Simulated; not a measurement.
Problem. Charge is removed step by step from the 3s1/2 level of the bismuth ion Bi+, starting from [Hg] 6p2. Method: Dirac Kohn-Sham, PBE, spin-unpolarised, spherical densities, finite nucleus; open shells fill j = l - 1/2 first; Fermi nuclear charge, rms radius 5.5211 fm; computed with a radial shooting solver on a logarithmic mesh with Libxc functionals. At the starting occupation the eigenvalue is -3926.3 eV. Estimate the energy to remove one whole electron from this level, the eigenvalue at the end, and how far E(n) bends from a straight line.

Solution. Delta-SCF 3962.6 eV; final eigenvalue -3999.4 eV; the deviation from the straight line is -9.139 eV at 0.5 electron removed, the largest on the grid computed. Slater's transition state (half an electron removed) gives 3962.5 eV. Integrating minus the eigenvalue over the occupation (Janak's theorem) gives 3962.6 eV. The mean slope of the eigenvalue, de/dn, is 73.1 eV per electron.

Cost: 5 timed runs behind this needed 0.17 to 0.18 s of wall time each (median 0.18 s), on one thread (processor not recorded).
